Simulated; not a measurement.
`CBI` + `CC[CH2][SbH2]` → `CB[CH2][SbH2]` + `CCI`  (formal exchange of groups at a B–I bond)

Calculated with an electronic-structure code (gas phase, PBE0-D4/def2-TZVP geometries, no zero-point term in ΔE). CCSD(T)/CBS adds triple-zeta CCSD(T) − MP2 to the extrapolated MP2 energy (def2 sets, frozen cores). Functionals use def2-TZVPP. B3LYP here is the variant with VWN-RPA as its local correlation; programs differ in this. def2 core potentials past Kr. For I, Sb outer-core shells are correlated without core-valence functions, which leaves a few kJ/mol of doubt a bond. Each species was taken in one conformer, which may not be the lowest.

| level | ΔE (eV) |
| --- | --- |
| PBE-D4 | 0.32 |
| B3LYP-D4 | 0.33 |
| B2PLYP | 0.37 |
| r2SCAN | 0.35 |
| PBE0 | 0.38 |
| HF/def2-TZVPP | 0.50 |
| SCS-MP2/def2-TZVPP | 0.39 |
| SCS-MP2/def2-QZVPP | 0.37 |

(1) What does CCSD(T)/CBS give? (Best estimate.)

Largest T1 diagnostic among the species: 0.013.

Answers

(1) The calculation gave: +0.35 eV. The listed levels differ from it by -0.03, -0.02, 0.02, 0.00, 0.03, 0.15, 0.04, 0.02 eV.

The D4 term adds −0.03 eV with B3LYP and −0.02 eV with PBE0; it sums over pairs of atoms, weighted by their polarisabilities, and B3LYP, whose exchange is more repulsive, gets the larger term. From PBE to PBE0 (25 % exact exchange), in def2-TZVPP and without D4, ΔE moves by +0.04 eV.

CCSD(T)/CBS has its own doubt, a few kJ/mol and more with outer-core shells, so smaller differences from it don't rank the levels.

Wall-clock times of runs on species here (7 to 13 atoms): PBE-D4/def2-TZVPP single point (4 runs), 1.4 to 3.3 s each; B3LYP-D4/def2-TZVPP single point (4 runs), 1.9 to 6.5 s each; PBE0-D4/def2-TZVP relaxation (4 runs), 8.5 to 46 s each; CCSD(T)/def2-TZVPP single point (4 runs), 30 s to 3.1 min each. They ran on 2 to 4 threads of various Arm Neoverse and Intel Xeon processors (where recorded). Some hosts were shared, so the times are rough. The program was a development build.
